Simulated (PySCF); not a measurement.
PySCF input (M06-2X/def2-TZVPD):

```python
from pyscf import gto, scf, dft

mol = gto.M(
    atom='''
    Cl   -0.00000000   -0.00000000   -1.77529694
    I     0.00000000    0.00000000    0.56943487
    ''',
    basis='def2-tzvpd',
    ecp='def2-tzvp',
    charge=0,
    spin=0,
    verbose=4,
)

mf = dft.RKS(mol, xc='m062x').density_fit(auxbasis='def2-universal-jkfit')
mf.grids.level = 4
mf.conv_tol = 1e-9
mf.max_cycle = 100
mf.max_memory = 1500
mf.kernel()
if not mf.converged:
    mf = mf.newton()
    mf.kernel(mf.make_rdm1())
mf.analyze()
```

Output:

```
ECP def2-tzvp not found for  Cl
PySCF version 2.14.0

[INPUT] verbose = 4
[INPUT] num. atoms = 2
[INPUT] num. electrons = 42
[INPUT] charge = 0
[INPUT] spin (= nelec alpha-beta = 2S) = 0
[INPUT] symmetry False subgroup None
[INPUT] Mole.unit = angstrom
[INPUT] Symbol           X                Y                Z      unit          X                Y                Z       unit  Magmom
[INPUT]  1 Cl     0.000000000000   0.000000000000  -1.775296940000 AA    0.000000000000   0.000000000000  -3.354825006378 Bohr   0.0
[INPUT]  2 I      0.000000000000   0.000000000000   0.569434870000 AA    0.000000000000   0.000000000000   1.076075950077 Bohr   0.0

nuclear repulsion = 95.9172872913768
number of shells = 35
number of NR pGTOs = 176
number of NR cGTOs = 105
basis = def2-tzvpd
ecp = def2-tzvp

******** <class 'pyscf.df.df_jk.DFRKS'> ********
method = DFRKS
initial guess = minao
damping factor = 0
level_shift factor = 0
DIIS = <class 'pyscf.scf.diis.CDIIS'>
diis_start_cycle = 1
diis_space = 8
diis_damp = 0
SCF conv_tol = 1e-09
SCF conv_tol_grad = None
SCF max_cycles = 100
direct_scf = False
XC library pyscf.dft.libxc version 7.1.2
    S. Lehtola, C. Steigemann, M. J. T. Oliveira, and M. A. L. Marques,  SoftwareX 7, 1–5 (2018)
XC functionals = m062x
    Y. Zhao and D. G. Truhlar,  Theor. Chem. Acc. 120, 215 (2008)
    Y. Zhao and D. G. Truhlar,  Theor. Chem. Acc. 120, 215 (2008)
radial grids:
    Treutler-Ahlrichs [JCP 102, 346 (1995); DOI:10.1063/1.469408] (M4) radial grids

becke partition: Becke, JCP 88, 2547 (1988); DOI:10.1063/1.454033
pruning grids: <function nwchem_prune>
grids dens level: 4
symmetrized grids: False
atomic radii adjust function: <function treutler_atomic_radii_adjust>
small_rho_cutoff = 0
Set gradient conv threshold to 3.16228e-05
Initial guess from minao.
tot grids = 60280
******** <class 'pyscf.df.df.DF'> ********
auxbasis = def2-universal-jkfit
init E= -715.493275897685
  HOMO = -0.732235212870365  LUMO = -0.692211755804113  gap/eV = 1.08909
cycle= 1 E= -756.010372147035  delta_E= -40.5  |g|= 3.25  |ddm|= 19.2

WARN: HOMO -0.00180251716107233 == LUMO -0.00180251716104847

cycle= 2 E= -753.894274674411  delta_E= 2.12  |g|= 3.61  |ddm|= 8.88
  HOMO = -0.3846839315297  LUMO = -0.205404452658016  gap/eV = 4.87844
cycle= 3 E= -757.557935336487  delta_E= -3.66  |g|= 0.826  |ddm|= 6.25
  HOMO = -0.308462892415857  LUMO = -0.151846486490768  gap/eV = 4.26175
cycle= 4 E= -757.773703813281  delta_E= -0.216  |g|= 0.451  |ddm|= 1.32
  HOMO = -0.304250252731623  LUMO = -0.0817098936468401  gap/eV = 6.05563
cycle= 5 E= -757.818402555052  delta_E= -0.0447  |g|= 0.133  |ddm|= 0.396
  HOMO = -0.327429786734862  LUMO = -0.0968319005272491  gap/eV = 6.27489
cycle= 6 E= -757.822458090367  delta_E= -0.00406  |g|= 0.0455  |ddm|= 0.113
  HOMO = -0.334352910204658  LUMO = -0.100048337745577  gap/eV = 6.37575
cycle= 7 E= -757.822961408824  delta_E= -0.000503  |g|= 0.0121  |ddm|= 0.0541
  HOMO = -0.334231488524161  LUMO = -0.0992107716637776  gap/eV = 6.39524
cycle= 8 E= -757.822982044538  delta_E= -2.06e-05  |g|= 0.00235  |ddm|= 0.00879
  HOMO = -0.334069894950563  LUMO = -0.0991100548409349  gap/eV = 6.39358
cycle= 9 E= -757.822983446034  delta_E= -1.4e-06  |g|= 0.000521  |ddm|= 0.00273
  HOMO = -0.333989171666592  LUMO = -0.099008386948654  gap/eV = 6.39415
cycle= 10 E= -757.822983531729  delta_E= -8.57e-08  |g|= 9.93e-05  |ddm|= 0.000802
  HOMO = -0.334001995525329  LUMO = -0.0990242771863734  gap/eV = 6.39407
cycle= 11 E= -757.822983536044  delta_E= -4.31e-09  |g|= 3.21e-05  |ddm|= 0.000194
  HOMO = -0.334004323217308  LUMO = -0.0990237862714878  gap/eV = 6.39415
cycle= 12 E= -757.822983536422  delta_E= -3.79e-10  |g|= 4.48e-06  |ddm|= 4.61e-05
  HOMO = -0.334003772544991  LUMO = -0.0990235994321154  gap/eV = 6.39414
Extra cycle  E= -757.822983536431  delta_E= -8.53e-12  |g|= 3.19e-06  |ddm|= 1.11e-05
converged SCF energy = -757.822983536431
**** SCF Summaries ****
Total Energy =                        -757.822983536430797
Nuclear Repulsion Energy =              95.917287291376837
One-electron Energy =                -1344.109534397810648
Two-electron Energy =                  490.369263570003000
Two-electron Coulomb Energy =          540.750871332934253
DFT Exchange-Correlation Energy =      -50.381607762931225
HOMO-LUMO gap [eV] =                     6.394136197620878
**** MO energy ****
MO #1   energy= -102.670606784986  occ= 2
MO #2   energy= -9.83161417819794  occ= 2
MO #3   energy= -7.55414248794848  occ= 2
MO #4   energy= -7.54773515895524  occ= 2
MO #5   energy= -7.5477351578723   occ= 2
MO #6   energy= -7.151231898516    occ= 2
MO #7   energy= -5.14940890910323  occ= 2
MO #8   energy= -5.13165286627169  occ= 2
MO #9   energy= -5.13165286422451  occ= 2
MO #10  energy= -2.11667784408044  occ= 2
MO #11  energy= -2.11042905101547  occ= 2
MO #12  energy= -2.11042905075839  occ= 2
MO #13  energy= -2.09561059805266  occ= 2
MO #14  energy= -2.09560745029208  occ= 2
MO #15  energy= -0.947216049165206 occ= 2
MO #16  energy= -0.783357482840785 occ= 2
MO #17  energy= -0.470250287819868 occ= 2
MO #18  energy= -0.431711197966953 occ= 2
MO #19  energy= -0.431711197283177 occ= 2
MO #20  energy= -0.334003785117705 occ= 2
MO #21  energy= -0.334003772544991 occ= 2
MO #22  energy= -0.0990235994321154 occ= 0
MO #23  energy= 0.0223305687426889 occ= 0
MO #24  energy= 0.0234062374666073 occ= 0
MO #25  energy= 0.0234062389267106 occ= 0
MO #26  energy= 0.0289599275459493 occ= 0
MO #27  energy= 0.0566901280013926 occ= 0
MO #28  energy= 0.0734924124792061 occ= 0
MO #29  energy= 0.073492415298135  occ= 0
MO #30  energy= 0.102763963512683  occ= 0
MO #31  energy= 0.102766022613109  occ= 0
MO #32  energy= 0.132103902644044  occ= 0
MO #33  energy= 0.132103904451755  occ= 0
MO #34  energy= 0.167090358114362  occ= 0
MO #35  energy= 0.18683639271486   occ= 0
MO #36  energy= 0.230750330646107  occ= 0
MO #37  energy= 0.230752290685021  occ= 0
MO #38  energy= 0.242718299910451  occ= 0
MO #39  energy= 0.259331126179397  occ= 0
MO #40  energy= 0.259331128212363  occ= 0
MO #41  energy= 0.274290831813401  occ= 0
MO #42  energy= 0.274290835397158  occ= 0
MO #43  energy= 0.366692691485377  occ= 0
MO #44  energy= 0.366697239445738  occ= 0
MO #45  energy= 0.389959115578656  occ= 0
MO #46  energy= 0.398974057745381  occ= 0
MO #47  energy= 0.398974061703824  occ= 0
MO #48  energy= 0.4083915689844    occ= 0
MO #49  energy= 0.540629084545924  occ= 0
MO #50  energy= 0.540629088082507  occ= 0
MO #51  energy= 0.582449163543304  occ= 0
MO #52  energy= 0.635194735077137  occ= 0
MO #53  energy= 0.645715541066101  occ= 0
MO #54  energy= 0.64576269293619   occ= 0
MO #55  energy= 0.660963058301979  occ= 0
MO #56  energy= 0.660963060833669  occ= 0
MO #57  energy= 0.790039710892805  occ= 0
MO #58  energy= 0.894900996584252  occ= 0
MO #59  energy= 0.894903847303983  occ= 0
MO #60  energy= 0.907238042860524  occ= 0
MO #61  energy= 0.907238042884947  occ= 0
MO #62  energy= 0.953314869465859  occ= 0
MO #63  energy= 0.957180096706613  occ= 0
MO #64  energy= 0.957180104283114  occ= 0
MO #65  energy= 1.14086667608829   occ= 0
MO #66  energy= 1.23739110103929   occ= 0
MO #67  energy= 1.23739111593244   occ= 0
MO #68  energy= 1.46874241363467   occ= 0
MO #69  energy= 1.52005971697177   occ= 0
MO #70  energy= 1.52011901938703   occ= 0
MO #71  energy= 1.56207439803371   occ= 0
MO #72  energy= 1.56207440935434   occ= 0
MO #73  energy= 1.60935555322549   occ= 0
MO #74  energy= 1.9484022010511    occ= 0
MO #75  energy= 1.94842483868063   occ= 0
MO #76  energy= 1.99473007224272   occ= 0
MO #77  energy= 1.99473007669623   occ= 0
MO #78  energy= 2.00139670925039   occ= 0
MO #79  energy= 2.10015730574435   occ= 0
MO #80  energy= 2.10020201545647   occ= 0
MO #81  energy= 2.11260516229791   occ= 0
MO #82  energy= 2.1126051623405    occ= 0
MO #83  energy= 2.18449773792859   occ= 0
MO #84  energy= 2.18449774165908   occ= 0
MO #85  energy= 2.31180767150078   occ= 0
MO #86  energy= 2.31180767562959   occ= 0
MO #87  energy= 2.43075561074518   occ= 0
MO #88  energy= 2.56729028706837   occ= 0
MO #89  energy= 3.11063521644589   occ= 0
MO #90  energy= 3.11063553895616   occ= 0
MO #91  energy= 3.11976829975013   occ= 0
MO #92  energy= 3.11976829975657   occ= 0
MO #93  energy= 3.20320243320622   occ= 0
MO #94  energy= 3.20320243631598   occ= 0
MO #95  energy= 3.51526075140814   occ= 0
MO #96  energy= 4.30461066885231   occ= 0
MO #97  energy= 10.8280526658387   occ= 0
MO #98  energy= 10.8280526714016   occ= 0
MO #99  energy= 11.0409706130815   occ= 0
MO #100 energy= 25.0215913309883   occ= 0
MO #101 energy= 34.4693179957146   occ= 0
MO #102 energy= 34.4693179983847   occ= 0
MO #103 energy= 34.6350781244063   occ= 0
MO #104 energy= 42.7218355064026   occ= 0
MO #105 energy= 117.508843025348   occ= 0

WARN: Weak orthogonality for localized orbitals 8.413616126315626e-09

 ** Mulliken pop on meta-lowdin orthogonal AOs  **
 ** Mulliken pop  **
pop of  0 Cl 1s           1.99999
pop of  0 Cl 2s           1.99972
pop of  0 Cl 3s           1.99176
pop of  0 Cl 4s           0.04218
pop of  0 Cl 5s           0.00492
pop of  0 Cl 6s           0.00336
pop of  0 Cl 2px          1.99998
pop of  0 Cl 2py          1.99998
pop of  0 Cl 2pz          1.99994
pop of  0 Cl 3px          1.99033
pop of  0 Cl 3py          1.99033
pop of  0 Cl 3pz          1.53971
pop of  0 Cl 4px          0.03683
pop of  0 Cl 4py          0.03683
pop of  0 Cl 4pz          0.03189
pop of  0 Cl 5px          0.00980
pop of  0 Cl 5py          0.00980
pop of  0 Cl 5pz          0.01594
pop of  0 Cl 6px          0.00118
pop of  0 Cl 6py          0.00118
pop of  0 Cl 6pz          0.01289
pop of  0 Cl 7px          0.00049
pop of  0 Cl 7py          0.00049
pop of  0 Cl 7pz          0.00542
pop of  0 Cl 3dxy         0.00000
pop of  0 Cl 3dyz         0.02911
pop of  0 Cl 3dz^2        0.04349
pop of  0 Cl 3dxz         0.02911
pop of  0 Cl 3dx2-y2      0.00001
pop of  0 Cl 4dxy         0.00000
pop of  0 Cl 4dyz         0.06173
pop of  0 Cl 4dz^2        0.01815
pop of  0 Cl 4dxz         0.06173
pop of  0 Cl 4dx2-y2      0.00025
pop of  0 Cl 5dxy         0.00001
pop of  0 Cl 5dyz         0.06974
pop of  0 Cl 5dz^2        0.00927
pop of  0 Cl 5dxz         0.06974
pop of  0 Cl 5dx2-y2      0.00069
pop of  0 Cl 4f-3         0.00000
pop of  0 Cl 4f-2         0.00000
pop of  0 Cl 4f-1         0.00232
pop of  0 Cl 4f+0         0.00514
pop of  0 Cl 4f+1         0.00232
pop of  0 Cl 4f+2         0.00001
pop of  0 Cl 4f+3         0.00000
pop of  1 I 4s            1.77145
pop of  1 I 5s            1.94061
pop of  1 I 6s            0.01911
pop of  1 I 7s            0.02862
pop of  1 I 8s            0.02734
pop of  1 I 9s            0.00210
pop of  1 I 10s           0.12899
pop of  1 I 4px           0.02154
pop of  1 I 4py           0.33735
pop of  1 I 4pz           0.33735
pop of  1 I 5px           1.59333
pop of  1 I 5py           1.69000
pop of  1 I 5pz           1.69000
pop of  1 I 6px           0.16424
pop of  1 I 6py           1.74403
pop of  1 I 6pz           1.74403
pop of  1 I 7px           0.34868
pop of  1 I 7py           0.01105
pop of  1 I 7pz           0.01105
pop of  1 I 8px           0.12206
pop of  1 I 8py           0.00459
pop of  1 I 8pz           0.00459
pop of  1 I 9px           0.11344
pop of  1 I 9py           0.00126
pop of  1 I 9pz           0.00126
pop of  1 I 4dxy          1.41127
pop of  1 I 4dyz          1.41190
pop of  1 I 4dz^2         1.41127
pop of  1 I 4dxz          1.40956
pop of  1 I 4dx2-y2       1.99439
pop of  1 I 5dxy          0.23113
pop of  1 I 5dyz          0.22559
pop of  1 I 5dz^2         0.23113
pop of  1 I 5dxz          0.24981
pop of  1 I 5dx2-y2       0.00273
pop of  1 I 6dxy          0.18290
pop of  1 I 6dyz          0.17321
pop of  1 I 6dz^2         0.18290
pop of  1 I 6dxz          0.17633
pop of  1 I 6dx2-y2       0.00270
pop of  1 I 7dxy          0.18365
pop of  1 I 7dyz          0.18356
pop of  1 I 7dz^2         0.18365
pop of  1 I 7dxz          0.16334
pop of  1 I 7dx2-y2       0.00015
pop of  1 I 4f-3          0.00000
pop of  1 I 4f-2          0.00001
pop of  1 I 4f-1          0.00045
pop of  1 I 4f+0          0.00024
pop of  1 I 4f+1          0.00045
pop of  1 I 4f+2          0.00001
pop of  1 I 4f+3          0.00000
pop of  1 I 5f-3          0.00000
pop of  1 I 5f-2          0.00000
pop of  1 I 5f-1          0.00080
pop of  1 I 5f+0          0.00023
pop of  1 I 5f+1          0.00080
pop of  1 I 5f+2          0.00000
pop of  1 I 5f+3          0.00000
 ** Mulliken atomic charges  **
charge of    0Cl =     -1.12780
charge of    1I =      1.12780
Dipole moment(X, Y, Z, Debye): -0.00000,  0.00000,  1.29382
```

The meta-Löwdin populations and the charges of ±1.128 printed by `analyze()` are an artefact of the projection onto orthogonal atomic orbitals for iodine, which carries an ECP here: its filled 4d shell shows only about 1.41 electrons in four of five orbitals, and its px and py populations differ although the molecule lies along z. They should not be read as atomic charges. Ordinary Mulliken analysis of the same run gives Cl −0.189 and I +0.189. The total energy, orbital energies and dipole moment do not depend on this projection.
